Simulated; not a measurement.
Ionisation ladder of barium, from Ba VIII to Ba XII. Each ion is in the ground configuration listed by NIST, and IE = E(next ion) - E(this ion). Method: Dirac Kohn-Sham, LDA (Slater exchange, Perdew-Wang correlation), spin-unpolarised, spherical densities, finite nucleus; open shells are shared between the two j in proportion to 2j + 1; Fermi nuclear charge, rms radius 4.8378 fm; computed with a radial shooting solver on a logarithmic mesh with Libxc functionals.

species,configuration,"IE, Delta-SCF (eV)",-e(HOMO) (eV),HOMO,<r> HOMO (bohr),"IE, NIST (eV)",kind,error (eV)
Ba VIII,[Kr] 4d10 5s2 5p1,99.563,91.749,5p3/2,1.65,101,theory,-1.437
Ba IX,[Kr] 4d10 5s2,132.72,125.15,5s1/2,1.46,131,semi-emp.,+2.2
Ba X,[Kr] 4d10 5s1,147.88,140.31,5s1/2,1.43,146.5,semi-emp.,+1.4
Ba XI,[Kr] 4d10,243.30,228.51,4d5/2,0.781,241,theory,+2.3
Ba XII,[Kr] 4d9,271.18,255.96,4d5/2,0.767,267,theory,+4.1

Reference values: NIST Atomic Spectra Database (exp. = measured, semi-emp. = semi-empirical, theory = theoretical value adopted there). Errors are taken from the NIST values before rounding. The ionisation energy per charge of the ion left behind rises most, in proportion, at Ba XI ([Kr] 4d10), from 14.788 to 22.119 eV. Spin polarisation and multiplet splitting are left out, so open shells lie too high by an amount that depends on their filling. Sharing an open shell by 2j + 1 raises it above the true ground level by a part of the spin-orbit splitting, which enters the differences from NIST.

Beside tabulated values, note that spin-unpolarised runs miss the spin-polarisation part of the exchange energy of open shells.

Run times: 6 timed runs behind this took 0.13 to 4.8 s of wall time each (median 0.14 s), on one thread (processor not recorded).
